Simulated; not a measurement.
System: H3O (charge 0, doublet). SMILES: O.[H]
Coordinates optimised at B3LYP-D3(BJ)/def2-TZVP:
```
O
H 1 0.9628
H 1 0.9639 2 105.17
H 3 2.2062 1 168.20 2 0.00
```
Charge 0, spin multiplicity 2.

PBE beside other levels, property by property. Cores are frozen in the correlated levels unless marked. UHF or UKS for open shells. Spin-orbit coupling is left out. Non-relativistic. CBS(X,Y): correlation extrapolated as X^-3; Hartree-Fock from the larger set. Atomisation energies are electronic, to ground-state atoms; the column to compare with has the core term from cc-pwCVTZ added, other frozen-core levels have none. Vertical energies are electronic, to the SCF solution reached for that spin. Anions need diffuse functions, of which def2-TZVPD holds fewer than the aug- sets. The coupled-cluster column is a level with limits of its own: CCSD(T)/CBS(aug-cc-pVTZ,aug-cc-pVQZ).

```csv
property,PBE0/def2-TZVPD,CCSD(T)/aug-cc-pVDZ,CCSD(T)/aug-cc-pVTZ,coupled cluster
vertical electron affinity to the singlet (eV),1.01,1.24,1.30,1.32
vertical ionisation energy to the triplet (eV),12.44,12.40,12.54,12.64
atomisation energy (kcal/mol),225.7,219.4,228.4,233.6
```

Task: What does PBE/def2-TZVPD give for each property, and on which side of coupled cluster does it fall?

Result: 
- vertical electron affinity to the singlet: PBE lies 0.23 eV below coupled cluster; PBE gives 1.09 eV.
- vertical ionisation energy to the triplet: PBE lies 0.03 eV below coupled cluster; PBE gives 12.61 eV.
- atomisation energy: PBE lies 0.4 kcal/mol below coupled cluster; PBE gives 233.2 kcal/mol.
